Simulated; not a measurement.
Question: All-electron atom: Fm IV in [Rn] 5f11 (the NIST ground configuration). Calculated with a radial shooting solver on a logarithmic mesh with Libxc functionals: Dirac Kohn-Sham, BLYP, spin-unpolarised, spherical densities, finite nucleus; open shells fill j = l - 1/2 first; Fermi nuclear charge, rms radius 5.89 fm (estimated from 0.836 A^(1/3) + 0.57 fm). Some entries of the table are withheld. Estimate them.

orbital,occ.,eigenvalue (hartree),<r> (bohr),r(max) (bohr)
1s1/2,2,-5224.937,0.01201,0.006922
2s1/2,2,-1009.077,0.04948,0.04254
2p1/2,2,-977.5150,0.03950,0.02951
2p3/2,4,-762.6255,0.05089,0.03955
3s1/2,2,-262.0829,0.1294,0.1207
3p1/2,2,-247.2839,0.1208,0.1110
3p3/2,4,-196.7010,0.1412,0.1307
3d3/2,4,(1),0.1211,0.09982
3d5/2,6,(2),0.1270,0.1049
4s1/2,2,-70.64201,0.2792,0.2676
4p1/2,2,-63.72589,0.2760,0.2626
4p3/2,4,-49.99433,0.3148,0.2998
4d3/2,4,-39.05611,0.3084,0.2864
4d5/2,6,-36.61822,0.3195,0.2967
4f5/2,6,-22.20266,0.3022,0.2475
4f7/2,8,-21.52555,0.3075,0.2519
5s1/2,2,(3),0.5674,0.5443
5p1/2,2,-14.18322,0.5840,0.5549
5p3/2,4,-10.62093,0.6654,0.6290
5d3/2,4,-6.41933,0.7269,(4)
5d5/2,6,-5.89154,0.7547,(5)
6s1/2,2,-3.25064,1.242,1.138
6p1/2,2,-2.38355,1.374,1.229
6p3/2,4,-1.80895,1.625,1.438
5f5/2,6,-1.29861,1.051,0.8134
5f7/2,5,-1.22220,1.083,0.8303

Answer: 
(1) 3d3/2 eigenvalue (hartree): -173.3474
(2) 3d5/2 eigenvalue (hartree): -163.6271
(3) 5s1/2 eigenvalue (hartree): -17.04886
(4) 5d3/2 r(max) (bohr): 0.6655
(5) 5d5/2 r(max) (bohr): 0.6887

Run time: the calculation behind this needed 0.19 s (wall time) on one thread (processor not recorded).
